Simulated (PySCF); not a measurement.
# Substituent effects on heavy-element NMR

GIAO PBE0/pcSseg-1 with x2c-TZVPall-2c (s decontracted) on the heavy atoms, X2C, PBE0-D3(BJ)/def2-SVP geometries, gas phase, PySCF. M is the heaviest atom of each compound, L the lightest kind of atom bonded to it; the spin change is spin–orbit less spin-free X2C; one conformer each, equivalent atoms averaged; a dash stands where the basis or a missing run makes a value unusable.

Known, with spin–orbit coupling:
```tsv
compound	M	σ(M), ppm	δ(M), ppm (reference)	L	σ(L), ppm	spin change at L, ppm	size of Vzz(M), au	ρ(M) less the first compound's, bohr⁻³
(Cl)3Sn-NH-SiH3	Sn	3520	-173 (SnMe4)	N	220.7	-1.0	1.54	–
```

**Question.** Fill in the table for: (Cl)3Sn-S-SiH3; (Me)3Sn-O-SiH3.

**Answer.** 
| compound | M | σ(M), ppm | δ(M), ppm (reference) | L | σ(L), ppm | spin change at L, ppm | size of Vzz(M), au | ρ(M) less the first compound's, bohr⁻³ |
| --- | --- | --- | --- | --- | --- | --- | --- | --- |
| (Cl)3Sn-S-SiH3 | Sn | 3476 | -129 (SnMe4) | – | – | – | 0.89 | +2.3 |
| (Me)3Sn-O-SiH3 | Sn | 3224 | 124 (SnMe4) | C | 187.4 | -1.3 | 3.22 | +2.9 |

Run times: 6 timed runs behind this (inputs of 9 to 18 atoms) needed 69 s to 4.2 min of wall time each (median 2.4 min), on one thread of Arm Neoverse V2 or Intel Xeon Platinum 8375C. The hosts were shared with other jobs, which can slow a run.
